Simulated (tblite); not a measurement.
Parent: `[NH2:1][Si@H:2]1[CH:3]=[CH:4][CH2:5][SiH2:6]1` with H–N1–Si2–C3 -66° and 71°, C3H9NSi2.

The geometries are computed with GFN2-xTB (gas phase). One conformer each, not checked by frequencies here.

| coordinate of the parent | value |
| --- | --- |
| N1–Si2 | 1.732 Å |
| Si2–C3 | 1.896 Å |
| C3=C4 | 1.329 Å |
| C4–C5 | 1.499 Å |
| C5–Si6 | 1.920 Å |
| Si2–Si6 | 2.300 Å |
| N1–Si2–C3 | 117.5° |
| N1–Si2–Si6 | 112.9° |
| C3–Si2–Si6 | 91.8° |
| Si2–C3–C4 | 118.5° |
| C3–C4–C5 | 124.1° |
| C4–C5–Si6 | 111.5° |
| Si2–Si6–C5 | 94.2° |

Problem. In one relative the bonds that all share with the parent change as follows (parent's numbers): N1–Si2 +0.043, Si2–C3 -0.009, C3–C4 0.000, C4–C5 -0.001, C5–Si6 +0.006, Si2–Si6 +0.002 Å. Which is it?
A. `[O:1]=[CH:2][NH:3][Si@@H:4]1[CH:5]=[CH:6][CH2:7][SiH2:8]1` with O1–C2–N3–Si4 -1°, C2–N3–Si4–C5 171°, N3–Si4–C5–C6 -126°, C5–C6–C7–Si8 9°, C6–C7–Si8–Si4 -11°, N3–Si4–Si8–C7 117°
B. `[CH3:1][CH2:2][NH:3][Si@H:4]1[CH:5]=[CH:6][CH2:7][SiH2:8]1` with C1–C2–N3–Si4 86°, C2–N3–Si4–C5 72°, N3–Si4–C5–C6 121°, C5–C6–C7–Si8 -8°, C6–C7–Si8–Si4 9°, N3–Si4–Si8–C7 -120°

Solution. A. The changes in all of them (Å):

| SMILES | N1–Si2 | Si2–C3 | C3–C4 | C4–C5 | C5–Si6 | Si2–Si6 |
| --- | --- | --- | --- | --- | --- | --- |
| O=CN[Si@@H]1C=CC[SiH2]1 | +0.043 | -0.009 | 0.000 | -0.001 | +0.006 | +0.002 |
| CCN[Si@H]1C=CC[SiH2]1 | -0.007 | -0.008 | 0.000 | -0.001 | -0.004 | -0.008 |

Atoms are paired thus: O=CN[Si@@H]1C=CC[SiH2]1: N1 = N3, Si2 = Si4, C3 = C5, C4 = C6, C5 = C7, Si6 = Si8; CCN[Si@H]1C=CC[SiH2]1: N1 = N3, Si2 = Si4, C3 = C5, C4 = C6, C5 = C7, Si6 = Si8.

Timing: 3 timed runs behind this (GFN2-xTB geometry optimisation; inputs of 15 to 21 atoms) took 0.49 to 1.5 s of wall time each, on one thread of Arm Neoverse V1 or Arm Neoverse V2. The hosts were shared, so the times are rough.
